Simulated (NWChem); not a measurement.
BH2OCl2F; SMILES of its parts FB(Cl)Cl.O

```xyz
7

B      0.2230     0.0397     0.1830
F      1.1126     0.0326     1.2024
Cl    -0.6757     1.5758    -0.0458
Cl    -0.7559    -1.4971     0.0304
O      1.2441    -0.0979    -1.1475
H      1.1021    -1.0004    -1.4812
H      2.1541    -0.0462    -0.8132
```
Atoms are numbered in this order, from 1.

Coordinates come from a PBE0/def2-SVP optimisation.

**Question.** List the 4 lowest vertical singlet excitations from Hartree-Fock/6-31+G* (spherical d), CIS (NWChem).

**Answer.** 
| state | energy (eV) | oscillator strength | leading excitation (squared amplitude) |
|---|---|---|---|
| S1 | 8.73 | 0.038 | HOMO → LUMO (0.73) |
| S2 | 9.08 | 0.013 | HOMO−1 → LUMO (0.57) |
| S3 | 9.45 | 0.108 | HOMO−2 → LUMO (0.26) |
| S4 | 9.51 | 0.198 | HOMO−3 → LUMO (0.29) |
